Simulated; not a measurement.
## Which is lower?

The two ends of one reaction step of C₂H₇AlO₂, singlet (PBE0-D4/def2-TZVP).

A:

```tsv
atom	x (Å)	y (Å)	z (Å)
Al1	-0.1319	-0.0506	0.1262
O2	1.5755	-0.2638	-0.8303
O3	-0.4736	1.0136	-1.2585
C4	-0.3040	1.8331	-0.0304
H5	2.3872	0.1237	-0.4901
C6	-0.7612	-1.7368	0.8420
H7	1.0962	0.4133	-1.4213
H8	0.5127	2.5535	-0.1241
H9	-1.2277	2.3571	0.2204
H10	-0.1535	-2.0668	1.6892
H11	-0.7267	-2.5239	0.0839
H12	-1.7929	-1.6527	1.1932
```

B:

Al1  (0.160, -0.612, -0.049)
O2  (1.647, -0.947, -0.796)
O3  (-0.396, 0.973, 0.128)
C4  (0.062, 2.249, -0.192)
H5  (1.038, 2.238, -0.697)
C6  (-0.911, -2.077, 0.617)
H7  (2.247, -0.291, -1.143)
H8  (-0.649, 2.754, -0.854)
H9  (0.164, 2.856, 0.715)
H10  (-0.494, -2.469, 1.549)
H11  (-0.931, -2.907, -0.095)
H12  (-1.938, -1.766, 0.817)
(Å)

Computed with an electronic-structure code (basis: def2-TZVPP); correlated methods freeze the cores. B3LYP uses VWN-RPA correlation.

Q: Which structure is lower at CCSD(T), and by how much? (Judge from chemistry; the value comes from the calculation.)

A: Computed: B, by 62.40 kcal/mol (electronic energy, against the other). By their contacts, A is C₂H₇AlO₂ ([CH3][Al]1([OH2])[CH2][O]1) and B is C₂H₇AlO₂ ([CH3][O][Al]([CH3])[OH]).

All methods give the same order:

```csv
method,E(B) − E(A) (kcal/mol)
SPW92,-51.91
PBE-D4,-56.11
BLYP-D4,-61.35
r2SCAN-D4,-59.78
B97M-V,-62.04
PBE0-D4,-59.72
B3LYP-D4,-63.85
r2SCAN0-D4,-62.18
BHLYP-D4,-68.07
CAM-B3LYP-D4,-64.48
wB97X-V,-62.44
wB97M-V,-61.26
B2PLYP,-64.02
PBE-QIDH,-62.20
RPA on PBE,-61.44
HF,-76.19
MP2,-62.49
CCSD,-64.86
CCSD(T),-62.40
```

T1 diagnostic: at most 0.013.

Labels in which every atom is bracketed show which atoms are joined, not bond orders.

For scale, one of the runs: CCSD(T)/def2-TZVPP, 264 basis functions, launched by `dft run in.yaml --threads 8 --pin off --events-out ev --progress --plain --max-ram 19148MiB`. The run took 24 s on 8 CPU threads of an Intel Xeon 6975P-C (shared host), with 7.1 GiB of host memory at its peak.
